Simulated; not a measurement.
Species: neutral uranium. Configuration: [Rn] 5f3.25 6d0.75 7s2 (fractional occupations, a model configuration). All-electron calculation, scalar-relativistic Kohn-Sham, r2SCAN, spin-polarised, spherical densities, finite nucleus; open shells are filled with parallel spins first (spin-orbit coupling, left out, can overturn this in heavy ions); meta-GGA in the generalised Kohn-Sham scheme; Fermi nuclear charge, rms radius 5.8571 fm. Program: a radial shooting solver on a logarithmic mesh with Libxc functionals.

X-ray form factor f0, the Fourier transform of the density (f0(0) = 92):

sin(theta)/lambda (1/angstrom),f0 (electrons)
0.05,90.221
0.1,86.186
0.15,81.620
0.2,77.087
0.25,72.709
0.3,68.596
0.4,61.388
0.5,55.385
0.6,50.234
0.8,41.808
1,35.385
1.25,29.199
1.5,24.280
2,17.597

Timing: the calculation behind this needed 0.31 s of wall time on one thread (processor not recorded).
